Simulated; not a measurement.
A set of 12 reactions (ligand exchange), with CCSD(T)/CBS values in kJ/mol:

```
                                                                                reaction      ΔE
                                      `OC[BH][AlH2]` + `CCNC` → `CC[N](C)[AlH2]` + `BCO`  -126.2
                                   `CN[SiH2][AlH2]` + `FCS` → `FC[S][AlH2]` + `CN[SiH3]`  -136.5
                             `C[SiH2]C(F)S` + `N[SiH](O)O` → `C[SiH2]N[SiH](O)O` + `FCS`   -70.7
                                     `B[O][GeH3]` + `CC(=O)O` → `CC(=O)[O][GeH3]` + `BO`   -11.5
                          `N[Si@H](F)N[Si@@H](N)Cl` + H–F → `N[SiH](F)Cl` + `N[SiH](N)F`   -73.4
                                                    `BCS` + `CC(O)F` → `BOC(C)F` + CH₃SH  -136.6
                               `FC(F)(F)[SiH2]Cl` + `BNCC` → `BN(CC)[SiH2]Cl` + `FC(F)F`   -86.9
                          `O[C](F)(F)[GeH3]` + `N[SiH3]` → `[SiH3][NH][GeH3]` + `OC(F)F`   -61.4
                         `N[SiH2][Si](N)(F)F` + `B[TeH]` → `B[Te][SiH2]N` + `N[SiH](F)F`   -79.0
`[SiH3][GeH2][SiH3]` + `[OH][Al]([Cl])[Cl]` → `[SiH3][O][Al]([Cl])[Cl]` + `[SiH3][GeH3]`   -83.8
                                             `CC[SiH](O)F` + `BO` → `BO[SiH](O)F` + `CC`  -110.1
                                 `S[SiH2][GeH3]` + `N=C=S` → `S=C=[N][GeH3]` + `[SiH3]S`   -31.6
```

Isolated molecules relaxed with PBE0-D4/def2-TZVP; ΔE leaves out vibrations. CBS: MP2 limit from def2 TZ/QZ plus the TZ coupled-cluster correction, frozen cores. This one scheme is used for every species. DFT in def2-TZVPP. Elements past krypton have def2 core potentials. For Ge, Te outer-core shells are correlated without core-valence functions, which leaves a few kJ/mol of doubt a bond. Scalar relativity is left out up to krypton. Each species was taken in one conformer, which may not be the lowest. Close contacts that the SMILES don't draw, and that count in the energies: O···B 1.68 Å in `BCO`; Al···F 2.00 Å in `FC[S][AlH2]`.

Give the mean, mean absolute and largest difference (level minus CCSD(T)/CBS, kJ/mol) for: r2SCAN-D4, PBE0-D4, ωB97X-V, B2PLYP, PBE, r2SCAN, PBE0, HF/def2-TZVPP, SCS-MP2/def2-TZVPP, CCSD/def2-TZVPP, CCSD(T)/def2-TZVPP, HF/def2-QZVPP, SCS-MP2/def2-QZVPP, MP2/CBS(def2). (Estimate.)

The program gave:
```
             level   mean  mean absolute  largest
         r2SCAN-D4    2.9            4.7     10.4
           PBE0-D4    7.7            7.7     17.3
           ωB97X-V    2.1            3.8     11.0
            B2PLYP   -1.9            4.1    -12.4
               PBE   12.2           13.8     24.4
            r2SCAN    2.9            5.1     11.8
              PBE0    7.6            8.8     17.7
     HF/def2-TZVPP   -9.6           17.9     39.2
SCS-MP2/def2-TZVPP   -7.1            7.3    -17.7
   CCSD/def2-TZVPP   -2.0            4.4     -9.2
CCSD(T)/def2-TZVPP   -1.5            2.6     -5.1
     HF/def2-QZVPP  -10.6           18.8     39.5
SCS-MP2/def2-QZVPP   -6.6            6.9    -15.8
     MP2/CBS(def2)   -5.1            5.5    -14.8
```

The largest T1 diagnostic in the set is 0.019, for `N=C=S` (customary mark 0.02).

CCSD(T)/CBS is a level of theory with its own doubt, and the functionals carry their triple-zeta basis error, so these figures describe this set and don't rank the functionals.

Wall-clock times of runs on species here (2 to 15 atoms): PBE0-D4/def2-TZVPP single point (46 runs), 0.15 to 13 s each on 2 to 4 threads, plus one NVIDIA H100 GPU for 4 of the runs; r2SCAN-D4/def2-TZVPP single point (46 runs), 0.5 to 15 s each on 2 to 4 threads, plus one NVIDIA H100 GPU for 4 of the runs; MP2/def2-QZVPP single point (35 runs), 4.2 to 53 s each on 2 to 4 threads, plus one NVIDIA H100 GPU for 4 of the runs; CCSD(T)/def2-TZVPP single point (46 runs), 0.25 s to 8.3 min each on 2 to 4 threads, plus one NVIDIA H100 GPU for 8 of the runs; CCSD(T)/def2-QZVPP single point (11 runs), 0.75 s to 7.5 min each on 2 to 4 threads, plus one NVIDIA H100 GPU for 4 of the runs; PBE0-D4/def2-TZVP vibrational analysis (39 runs), 1.2 s to 4.4 min each on 2 to 4 threads, plus one NVIDIA H100 GPU for one of the runs. They ran on various AMD EPYC, Arm Neoverse and Intel Xeon processors (where recorded). Some hosts and some GPUs were shared with other jobs. The program was a development build.
